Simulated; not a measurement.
Reactions of CH6ClOScSi (`[CH3][Sc]([Cl])[O][SiH3]`).

Isolated molecules relaxed with PBE0-D4/def2-TZVP; ΔE leaves out vibrations. CBS: MP2 limit from def2 TZ/QZ plus the TZ coupled-cluster correction, frozen cores. This one scheme is used for every species. For Sc outer-core shells are correlated without core-valence functions, which leaves a few kJ/mol of doubt a bond. Scalar relativity is left out up to krypton. Each species was taken in one conformer, which may not be the lowest.

```tsv
reaction	CCSD/CBS(def2) (kJ/mol)
`[CH3][Sc]([Cl])[O][SiH3]` + H–F → `[CH3][Sc]([F])[Cl]` + `O[SiH3]`	-16
`[CH3][Sc]([Cl])[O][SiH3]` + HCl → `[SiH3][O][Sc]([Cl])[Cl]` + CH₄	-237
`[CH3][Sc]([Cl])[O][SiH3]` + CH₃OH → `C[O][Sc]([CH3])[O][SiH3]` + HCl	40
`[CH3][Sc]([Cl])[O][SiH3]` + H–F → `[F][Sc]([Cl])[O][SiH3]` + CH₄	-241
`[CH3][Sc]([Cl])[O][SiH3]` + CH₄ → `[CH3][Sc]([CH3])[Cl]` + `O[SiH3]`	231
`[CH3][Sc]([Cl])[O][SiH3]` + CH₃OH → `C[O][Sc]([Cl])[O][SiH3]` + CH₄	-207
`[CH3][Sc]([Cl])[O][SiH3]` + NH₃ → `[CH3][Sc]([NH2])[O][SiH3]` + HCl	122
`[CH3][Sc]([Cl])[O][SiH3]` + `O[SiH3]` → `[SiH3][O][Sc]([Cl])[O][SiH3]` + CH₄	-226
`[CH3][Sc]([Cl])[O][SiH3]` + HCl → `[CH3][Sc]([Cl])[Cl]` + `O[SiH3]`	-11
```

(1) Give the CCSD(T)/CBS values in the same order. (Best estimate.)

Largest T1 diagnostic: 0.015, for `[F][Sc]([Cl])[O][SiH3]`.

Results:

(1) Computed: -15, -238, 38, -241, 232, -210, 120, -226, -11 kJ/mol.

Wall-clock times of runs on species here: PBE0-D4/def2-TZVP vibrational analysis (16 runs), 1.2 s to 4.3 min each. They ran on 2 to 4 threads of various AMD EPYC and Arm Neoverse processors (where recorded), plus one NVIDIA H100 GPU for 6 of the runs. Some shared hosts and GPUs; development build.
